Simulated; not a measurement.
The gradient vanishes at this geometry of AsH4 (charge +1, point group Cs), reached from a start meant as [AsH4]+. Two of the hydrogens have paired up on the way, so the structure is a side-on H2 complex of AsH2+.

```xyz
5

As    -0.1664     0.0667     0.8399
H      0.5306    -0.5382    -0.7741
H      0.4295     1.3160     0.2135
H     -1.3691     0.0491    -0.0883
H      0.7905    -1.0458    -0.1908
```
Charge +1, spin multiplicity 1.

Question: Is this stationary point a minimum or a saddle point for frozen-core CCSD(T)/def2-TZVP, restricted as run? Give the evidence from the Hessian.

Answer: Minimum. Harmonic wavenumbers (cm⁻¹): 427, 822, 848, 884, 1027, 1326 (the lowest ones). Another start of this set ends 38.9 kcal/mol lower at this level (tetrahedral; Td).
